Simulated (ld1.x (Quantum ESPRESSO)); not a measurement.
# Cutoff test, Np, RRKJ

neptunium, norm-conserving RRKJ (Kleinman–Bylander form), made with ld1.x (Quantum ESPRESSO) 7.5 (PBE, scalar-relativistic). Core [Xe] 4f14 5d10 6s2, reference 5f4 6p6 6d1 7s1 7p1. Waves: 6p (bound): rc 2.25 bohr; 6d (bound): rc 3.90 bohr; 5f (bound): rc 1.75 bohr; 7s (bound): rc 3.55 bohr. Local part: the s channel. Core correction: Bessel-smoothed model core inside 0.80 bohr.

Occupied shells without a wave of their own: 7p. They enter only through the test configuration that unscreens the potential, and ld1.x also counts them in the model core charge.

The pseudo-atom Hamiltonian at the reference potential is diagonalised in spherical Bessel functions j_l(qr) that vanish at 20 bohr, with q² up to the cutoff. All-electron valence levels (Ry): 6p -1.8696, 7p -0.1320, 6d -0.2475, 5f -0.4188, 7s -0.3810.

How do the lowest levels (Ry) of each channel move with the cutoff, and are there ghosts?

```
cutoff (Ry)     p #1     p #2    p #3     d #1     f #1     s #1  Σ f·Δε (mRy)
          8  -1.7833  -0.1104  0.0308  -0.2457   0.0708  -0.3802        2481.6
         15  -1.8271  -0.1121  0.0302  -0.2475   0.0708  -0.3809        2214.5
         21  -1.8607  -0.1127  0.0300  -0.2475   0.0708  -0.3810        2011.8
         35  -1.8694  -0.1129  0.0300  -0.2475   0.0688  -0.3810        1951.8
         45  -1.8696  -0.1129  0.0300  -0.2475  -0.2804  -0.3810         554.0
         60  -1.8696  -0.1129  0.0300  -0.2475  -0.4113  -0.3810          30.1
         80  -1.8696  -0.1129  0.0300  -0.2475  -0.4185  -0.3810           1.3
        110  -1.8696  -0.1129  0.0300  -0.2475  -0.4188  -0.3810           0.2
        400  -1.8696  -0.1129  0.0300  -0.2475  -0.4188  -0.3810           0.0
```

Result: no extra level below or beside the all-electron valence levels (p, d, f, s tested); 10 mRy is reached at 70 Ry and 1 mRy at 90 Ry.

ld1.x takes every shell without a wave as core, so the model core holds the 7p electrons as well and exchange and correlation see them twice. This cancels in the reference configuration, but the file is broken for other ones, and its errors say nothing about a proper core correction. Its largest configuration-test error is +579 meV.

The run behind this needed 1.9 s on one thread (processor not recorded).
